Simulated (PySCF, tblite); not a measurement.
Isomers of C5H4OS, one GFN2-xTB conformer each. Single-point energies are computed at PBE0/pcSseg-1 (PySCF, gas phase, no added dispersion term), electronic only.

Problem. Rank them by PBE0/pcSseg-1 energy, lowest first (kJ/mol).
A. 4H-thiopyran-4-one, `O=C1C=CSC=C1`
B. `[O:1]=[CH:2][c:3]1[cH:4][cH:5][cH:6][s:7]1` with O1–C2–C3–C4 0°

Solution. B (0.0), A (13.2).

GFN2-xTB itself gives, in the same order: 0.0, 16.2. Both levels put the same isomer lowest.

Problem. Which frontier levels, dipoles and rotational constants go with these structures?

Solution. 
| SMILES | HOMO (eV, PBE0/pcSseg-1) | LUMO (eV) | dipole (D) | A, B, C (MHz) |
| --- | --- | --- | --- | --- |
| O=Cc1cccs1 | -7.48 | -2.07 | 3.52 | 5048, 1804, 1329 |
| O=c1ccscc1 | -7.06 | -1.64 | 3.87 | 5066, 1912, 1388 |

***

Isomers of [C3H6N]+ (charge +1), one GFN2-xTB conformer each. Single-point energies are computed at PBE0/pcSseg-1 (PySCF, gas phase, no added dispersion term), electronic only.

Question: Rank them by PBE0/pcSseg-1 energy, lowest first (kcal/mol).
A. `CC#[N+]C`
B. `C#CC[NH3+]`

Answer: A (0.0), B (28.8).

As drawn, the higher has an N–H bond, which the lower lacks. GFN2-xTB itself gives, in the same order: 0.0, 38.8. Both levels put the same isomer lowest.

Question: Which frontier levels and rotational constants go with these structures?

Answer: 
```csv
SMILES,"HOMO (eV, PBE0/pcSseg-1)",LUMO (eV),"A, B, C (MHz)"
CC#[N+]C,-15.57,-6.01,"79023, 3684, 3684"
C#CC[NH3+],-12.82,-5.28,"27086, 4548, 4083"
```

***

Isomers of [C8H9N4]- (charge -1), one GFN2-xTB conformer each. Single-point energies are computed at PBE0/pcSseg-1 (PySCF, gas phase, no added dispersion term), electronic only.

Task: Rank them by PBE0/pcSseg-1 energy, lowest first (kJ/mol).
A. `CN(C)c1ccc2[n-]nnc2c1`
B. `CN(C)c1cccc2[n-]nnc12`

Result: B (0.0), A (15.4).

Neighbours under 21 kJ/mol apart (CN(C)c1cccc2[n-]nnc12 and CN(C)c1ccc2[n-]nnc2c1) can change places with a better method, another conformer or zero-point energy. GFN2-xTB itself gives, in the same order: 0.0, 14.2. Both levels put the same isomer lowest.

Task: What happens when harmonic zero-point energies from GFN2-xTB frequencies are added?

Result: 
```
               SMILES  ZPE (kJ/mol)  electronic (kJ/mol)  with ZPE (kJ/mol)
CN(C)c1cccc2[n-]nnc12         422.4                  0.0                0.0
CN(C)c1ccc2[n-]nnc2c1         421.7                 15.4               14.7
```

The zero-point energies span 0.7 kJ/mol. The order is unchanged.

***

Isomers of [C6H3ClN]- (charge -1), one GFN2-xTB conformer each. Single-point energies are computed at PBE0/pcSseg-1 (PySCF, gas phase, no added dispersion term), electronic only.

Task: Rank them by PBE0/pcSseg-1 energy, lowest first (kcal/mol).
A. `C(#N)c1[c-](ccc1)Cl`
B. `c1[c-](C#N)ccc1Cl`

Result: B (0.0), A (2.0).

Neighbours under 5.0 kcal/mol apart (N#C[c-]1ccc(Cl)c1 and N#Cc1ccc[c-]1Cl) can change places with a better method, another conformer or zero-point energy. GFN2-xTB itself gives, in the same order: 0.0, 1.5. Both levels put the same isomer lowest.

Task: As an exercise, what shares would exp(−E/RT) give at 500 K from these electronic energies alone (no entropy, no degeneracies)?

Result: RT = 0.994 kcal/mol: N#C[c-]1ccc(Cl)c1 87.7 %, N#Cc1ccc[c-]1Cl 12.3 %.

Cost: 8 of the runs behind this (PBE0/pcSseg-1 NMR shielding; inputs of 10 to 21 atoms) took 4.8 s to 3.3 min of wall time each (median 16 s), on one thread (processor not recorded).
